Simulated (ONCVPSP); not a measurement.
**Pseudopotentials across the periodic table**

Generated with ld1.x 7.5 (TM, RRKJ, ultrasoft, PAW), atompaw 4.2 or ONCVPSP 4.0.1. The cutoff is in Ry: for ld1.x and atompaw files where the sum of valence levels is converged to 10 mRy in a Bessel basis, for ONCV files where the hardest occupied wave has 1 mHa per electron of residual kinetic energy. The error is the largest all-electron minus pseudo excitation energy over each file’s own four to seven test configurations (ionisations up to +4, promotions, holes and added fractions of an electron), all of which were solved. The labels leave out finer settings (local radius, basis sizes, second energies), which also bear on the numbers. Spin-polarised tests are not counted. The rows are a selection from randomly drawn settings: files with unsolved tests, undetermined cutoffs or missed reference levels are left out.

A true bound ghost makes a file unfit for plane-wave use even where its test errors are small: the radial tests pick states by their node count and pass the ghost by.

| element | potential | cutoff (Ry) | largest error (meV) | bound ghosts |
| --- | --- | --- | --- | --- |
| Si | ONCV, PBEsol, scalar-relativistic, rc 1.40/2.20 (sp), local s, core correction no, reference 3s2 3p2, qcut 4.9/3.8, projectors 0/2 | 16 | +66 | none |
| Sr | ONCV, PBEsol, fully relativistic, rc 1.95/2.60/1.95 (spd), local d, core correction no, reference 4s2 4p6 5s2, qcut 7/4.3/4.3, projectors 2/3/0 | 31 | +0.1 | none |
| Zr | ONCV, LDA (Perdew-Zunger), scalar-relativistic, rc 1.90/1.65/2.55 (spd), local smoothed, core correction no, reference 4s2 4p6 4d2 5s2, qcut 5.9/7.4/7.1, projectors 2/2/1 | 37 | -150 | none |
| Pd | ONCV, PBEsol, scalar-relativistic, rc 1.10/1.00/1.55/1.20 (spdf), local smoothed, core correction yes, reference 4s2 4p6 4d9, qcut 4.9/7.2/10.5/10.6, projectors 2/2/1/2 | 391 | +4.5 | none |
| Cd | ONCV, PBE, scalar-relativistic, rc 1.40/1.50/1.25 (spd), local smoothed, core correction no, reference 4s2 4p6 4d10 5s1.5 5p0.5, qcut 7.6/5.1/8.2, projectors 2/3/3 | 109 | -4.7 | d |
| Sn | ONCV, PBE, fully relativistic, rc 1.60/1.75/0.95 (spd), local smoothed, core correction yes, reference 4s2 4p6 4d10 5s1 5p3, qcut 6.1/9.1/11.5, projectors 3/3/1 | 98 | -2.1 | none |
| La | ONCV, PBE, scalar-relativistic, rc 2.45/1.70/1.45/2.50 (spdf), local smoothed, core correction yes, reference 4d10 5s2 5p6 5d1 6s2, qcut 4.1/5/8.7/4, projectors 3/2/2/2 | 80 | -8.1 | none |
| At | ONCV, PBEsol, scalar-relativistic, rc 1.10/1.65/1.05 (spd), local d, core correction yes, reference 5s2 5p6 5d10 6s2 6p4, qcut 8.6/6.9/9.1, projectors 2/2/0 | 94 | -26 | none |

**Question.** Fill in the row for Hg: ONCV, PW91, scalar-relativistic, rc 1.70/2.00/1.70 (spd), local d, core correction yes, reference 5s2 5p6 5d10 6s1 6p1, qcut 7.5/6.8/8.2, projectors 2/2/0.

**Answer.** cutoff 45 Ry, largest error -14 meV, bound ghosts: none.

**Question.** Fill in the row for O: ONCV, PBEsol, scalar-relativistic, rc 0.85/1.60/1.45 (spd), local smoothed, core correction no, reference 2s2 2p4, qcut 6.5/9.9/6.7, projectors 2/2/2.

**Answer.** cutoff 458 Ry, largest error +854 meV, bound ghosts: none.

Time and hardware: 10 timed runs behind this took 2.6 to 9.1 s of wall time each (median 5.5 s), on one thread (processor not recorded).
